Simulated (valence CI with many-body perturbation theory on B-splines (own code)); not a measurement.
## E1 transitions of Ac VIII

Computed by configuration interaction combined with many-body perturbation theory (CI+MBPT): four valence electrons over a frozen Dirac-Fock core [Xe] 4f14 5d10, radial functions for each j: 11 s, 11 p, 9 d, 7 f, 5 g, 2 h, 1 i, with the one-electron correlation potential Σ1, the two-electron term Σ2, the three-electron term Σ3, Breit, model QED; selected CI, second order for the rest, scaled by the run's own slope (own B-spline code, finite nucleus).

No measured spectrum was set against this ion. As an estimate, levels hold to about 250 cm⁻¹ or 0.2 % of their energy and the worst to 1 %, as in measured heavy ions of charge 2 to 7; those with d or f electrons hold less well. Core correlation moves these levels by up to 16000 cm⁻¹, and in measured spectra 5 to 20 % of such shifts remained as error; rates that hang on mixing are uncertain with them.

Lines 201 to 231 of 231 in falling wavelength, among levels below 406070 cm⁻¹, chosen from the strongest by gf and those to the six lowest levels. Wavelengths and rates use the calculated energies, so an error of 500 cm⁻¹ moves a line at 339.6 Å by 0.17 % and its rate by three times that or more. Electric multipoles are in the length gauge, E1 and E2 with the static RPA response of the core. Weak lines are less certain than strong ones. Lines between different terms over intervals too small for the method are left out, as are lines whose strength nearly cancels. The highest levels of a list are the least certain.

Levels are named by their leading jj configuration (3d3/2^4 stands for four electrons in 3d with j = 3/2), which in mixed levels can hold well under half, so a name can repeat and another be missing. Letters in brackets count levels of one name in rising energy.

```csv
λ vac (Å),Upper,Lower,A (s⁻¹),log gf,Branch %
339.6,(6s 6p3/2^3) J=2,(6s^2 6p1/2 6p3/2) J=2,4.26e+07,-2.43,0.1
336.0,(6s^2 6p3/2 6d5/2) J=1,(6s^2 6p1/2 6p3/2) J=1,1.44e+08,-2.14,1.0
335.3,(6s 6p1/2 6p3/2^2) J=1 [b],(6s^2 6p1/2^2) J=0,4.02e+05,-4.69,0.0
332.2,(6s 6p3/2^3) J=2,(6s^2 6p1/2 6p3/2) J=1,1.42e+08,-1.93,0.5
330.1,(5f5/2 6s 6p1/2 6p3/2) J=3 [a],(6s^2 6p1/2 6p3/2) J=2,1.94e+08,-1.65,10.3
327.4,(5f5/2 6s 6p1/2 6p3/2) J=2 [a],(6s^2 6p1/2 6p3/2) J=2,1.71e+08,-1.86,7.6
325.7,(5f5/2 6s 6p1/2 6p3/2) J=1 [a],(6s^2 6p1/2 6p3/2) J=2,2.05e+07,-3.01,0.9
322.1,(6s 6p3/2^3) J=1,(6s^2 6p1/2 6p3/2) J=2,4.76e+06,-3.65,0.0
320.5,(5f5/2 6s 6p1/2 6p3/2) J=2 [a],(6s^2 6p1/2 6p3/2) J=1,3.89e+08,-1.52,17.3
319.6,(5f7/2 6s 6p1/2 6p3/2) J=3,(6s^2 6p1/2 6p3/2) J=2,3.51e+06,-3.42,0.4
318.9,(5f5/2 6s 6p1/2 6p3/2) J=1 [a],(6s^2 6p1/2 6p3/2) J=1,9.70e+07,-2.35,4.4
315.4,(6s 6p3/2^3) J=1,(6s^2 6p1/2 6p3/2) J=1,5.26e+07,-2.63,0.1
311.6,(5f5/2 6s 6p1/2 6p3/2) J=3 [b],(6s^2 6p1/2 6p3/2) J=2,4.31e+08,-1.36,22.0
311.4,(5f7/2 6s 6p1/2 6p3/2) J=2 [a],(6s^2 6p1/2 6p3/2) J=2,1.01e+07,-3.13,0.6
308.5,(5f5/2 6s 6p1/2 6p3/2) J=2 [b],(6s^2 6p1/2 6p3/2) J=2,7.08e+08,-1.30,16.1
307.9,(5f5/2 6s 6p1/2 6p3/2) J=1 [b],(6s^2 6p1/2 6p3/2) J=2,2.35e+08,-2.00,5.4
305.9,(5f5/2 6s 6p1/2 6p3/2) J=3 [c],(6s^2 6p1/2 6p3/2) J=2,9.86e+07,-2.01,1.6
305.1,(5f7/2 6s 6p1/2 6p3/2) J=2 [a],(6s^2 6p1/2 6p3/2) J=1,5.06e+07,-2.45,2.9
303.6,(6s^2 6p1/2 7s) J=1,(6s^2 6p1/2^2) J=0,6.96e+09,-0.54,24.0
302.4,(5f5/2 6s 6p1/2 6p3/2) J=2 [b],(6s^2 6p1/2 6p3/2) J=1,1.42e+09,-1.01,32.2
301.8,(5f5/2 6s 6p1/2 6p3/2) J=1 [b],(6s^2 6p1/2 6p3/2) J=1,8.50e+08,-1.46,19.7
301.6,(5f5/2 6s 6p1/2 6p3/2) J=0,(6s^2 6p1/2 6p3/2) J=1,1.30e+09,-1.75,73.2
301.2,(6s^2 6p3/2 7s) J=2,(6s^2 6p1/2 6p3/2) J=2,6.73e+09,-0.34,26.5
298.7,(5f7/2 6s 6p1/2 6p3/2) J=2 [b],(6s^2 6p1/2 6p3/2) J=2,7.24e+06,-3.31,0.2
295.3,(6s^2 6p3/2 7s) J=2,(6s^2 6p1/2 6p3/2) J=1,5.53e+09,-0.44,21.8
293.5,(6s^2 6p3/2 6d3/2) J=1,(6s^2 6p1/2^2) J=0,2.98e+08,-1.94,0.7
293.0,(5f7/2 6s 6p1/2 6p3/2) J=2 [b],(6s^2 6p1/2 6p3/2) J=1,1.67e+07,-2.97,0.5
277.5,(6s^2 6p3/2 6d5/2) J=1,(6s^2 6p1/2^2) J=0,1.22e+08,-2.37,0.9
265.7,(5f5/2 6s 6p1/2 6p3/2) J=1 [a],(6s^2 6p1/2^2) J=0,5.00e+07,-2.80,2.3
263.3,(6s 6p3/2^3) J=1,(6s^2 6p1/2^2) J=0,1.23e+08,-2.42,0.3
253.7,(5f5/2 6s 6p1/2 6p3/2) J=1 [b],(6s^2 6p1/2^2) J=0,1.47e+06,-4.37,0.0
```

The run behind this needed 7.7 min of wall time on one thread of Intel Xeon at 2.3 GHz. The host was shared, so the time is rough.
